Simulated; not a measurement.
The aim was a calculation of C3H5N2, charge +1, singlet, at a GFN2-xTB geometry with B3LYP/STO-3G.

The input:
Input:
```yaml
crystal:
  periodic: [false, false, false]
  atoms:
    - {symbol: C, position_ang: [0.07946949, -1.16478802, 0.15022502]}
    - {symbol: C, position_ang: [-1.06491945, -0.48299871, -0.13517729]}
    - {symbol: N, position_ang: [-0.72641908, 0.83310058, -0.22788158]}
    - {symbol: C, position_ang: [0.57646470, 0.96391590, -0.00880256]}
    - {symbol: N, position_ang: [1.07945663, -0.24278080, 0.22249073]}
    - {symbol: H, position_ang: [0.23989741, -2.21329489, 0.30144170]}
    - {symbol: H, position_ang: [-2.06571621, -0.83968609, -0.27356162]}
    - {symbol: H, position_ang: [-1.36987193, 1.58809832, -0.43172569]}
    - {symbol: H, position_ang: [1.12767963, 1.88561125, -0.01721956]}
    - {symbol: H, position_ang: [2.05065977, -0.44974202, 0.42133012]}
basis:
  gaussian:
    orbitals: STO-3G
hamiltonian:
  xc: b3lyp
total_charge: 2
```

Output, abridged:

```
Functional definition: B3LYP
420 factors; integrals over basis functions are off by at most 4.5e-5 eV
mean field evaluation 1: about -6071.8968 eV, gradient 2.5e1 eV
mean field evaluation 2: about -6071.8425 eV, gradient 2.5e1 eV
mean field evaluation 4: about -6073.6014 eV, gradient 3.4e0 eV
mean field evaluation 8: about -6073.6398 eV, gradient 2.9e-2 eV
mean field evaluation 16: about -5797.1526 eV, gradient 2.1e2 eV
mean field -6073.63984096 eV, -223.2021472942 hartree, gradient 5.5e-6 eV, S^2 0.750000; 0 other end points of the search recorded, 0 dependent functions left out
reference -6073.64003918 eV, -223.2021545789 hartree; 18, 17 occupied and 12, 13 virtual orbitals, 420 factors
Total energy: -6073.64003918 eV, -223.2021545789 hartree
```

### Question
What went wrong, and how is it mended?

### Answer
The charge was typed as 2. The run ends without an error, but with the wrong result: -223.20215 Eh against -223.75492 Eh for the correct input (346.9 kcal/mol). Signs: <S^2> 0.75 in place of 0.00. Mend: total_charge 1.
```diff
   xc: b3lyp
-total_charge: 2
+total_charge: 1
```
